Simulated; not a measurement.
`CB[SiH2][SiH2]Cl` → `CB[SiH3]` + `[SiH]Cl`  (silylene formation by 1,1-elimination)

Isolated molecules relaxed with PBE0-D4/def2-TZVP; ΔE leaves out vibrations. CBS: MP2 limit from def2 TZ/QZ plus the TZ coupled-cluster correction, frozen cores. This one scheme is used for every species. DFT in def2-TZVPP. Each species was taken in one conformer, which may not be the lowest.

```tsv
level	ΔE (kcal/mol)
PBE	48.4
MP2/def2-TZVPP	51.4
```

(1) What does CCSD(T)/CBS give? (An estimate is asked.)

Largest T1 diagnostic among the species: 0.013.

Answers

(1) Computed: +49.4 kcal/mol. The listed levels differ from it by -1.0, 2.0 kcal/mol.

In def2-TZVPP, CCSD(T) changes the Hartree–Fock value by +5.0 kcal/mol (the triples alone add +1.1 kcal/mol) and MP2 changes it by +8.6 kcal/mol. The D4 term adds +4.6 kcal/mol with B3LYP and +2.6 kcal/mol with PBE0; it sums over pairs of atoms, weighted by their polarisabilities, and B3LYP, whose exchange is more repulsive, gets the larger term. From PBE to PBE0 (25 % exact exchange), in def2-TZVPP and without D4, ΔE moves by +2.5 kcal/mol.

B3LYP here is the variant with VWN-RPA as its local correlation; programs differ in this.

CCSD(T)/CBS has its own doubt, a few kJ/mol and more with outer-core shells, so smaller differences from it don't rank the levels.

Wall times of runs on species here (3 to 13 atoms): PBE0-D4/def2-TZVPP single point (3 runs), 0.91 to 4.7 s each on 2 to 4 threads; PBE0-D4/def2-TZVP vibrational analysis (2 runs), 11 s to 1.8 min each on 2 threads. The processor was Arm Neoverse V1 (where recorded). Some hosts were shared with other jobs. The program was a development build.
